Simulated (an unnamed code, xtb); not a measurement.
CClNSi: 3 structures ranked

3 gas-phase structures of CClNSi, found in a search over its isomers (lower ones may exist). Each was relaxed with GFN2-xTB:

A. `N#C[Si]Cl`, a triplet
B. a singlet given by its coordinates
C. `N#C[Si]Cl`, a singlet

B (Å):

```xyz
4

C    -0.6080   -0.3714    1.0593
Cl    2.3806    0.2798   -1.3537
N    -0.0958    0.0507    0.0916
Si    0.3984    0.7824   -1.4219
```

Close contacts (Å): C1–N3 1.17, Cl2–Si4 2.05, N3–Si4 1.75.

Question: Which do you expect lowest at r2SCAN-D4/def2-SVP//GFN2-xTB, and how would the others follow?

Answer: Calculated order at r2SCAN-D4/def2-SVP//GFN2-xTB: B (0.000), C (0.018), A (1.310) eV. Less than 1 kcal/mol parts B and C, so the order within that pair means little.

Energies above the lowest of each column, in eV; the last columns are at r2SCAN-D4/def2-SVP geometries (a dash: not run or not comparable):

| structure | GFN2-xTB | HF/STO-3G | r2SCAN-D4/def2-SVP//GFN2-xTB | r2SCAN-D4/def2-SVP | CCSD(T)/def2-TZVPP |
| --- | --- | --- | --- | --- | --- |
| B | 0.051 | 0.000 | 0.000 | 0.000 | 0.000 |
| C | 0.000 | 0.038 | 0.018 | 0.017 | 0.024 |
| A | – | 1.440 | 1.310 | 1.320 | 1.779 |

CCSD(T)/def2-TZVPP has B and C within 1 kcal/mol of each other at the bottom, and every level picks one of them. GFN2-xTB has no spin polarisation and isn't compared across spin states. Open shells are spin-unrestricted, some with notable spin contamination.

Programs: unnamed code, xtb 6.7.1.

Wall time of the runs with 4 atoms in the input: unnamed code (15 runs), 0.38 s to 3.8 min each. They ran on one thread of AMD EPYC (Zen 3). The hosts were shared with other jobs. The unnamed code was a development build.
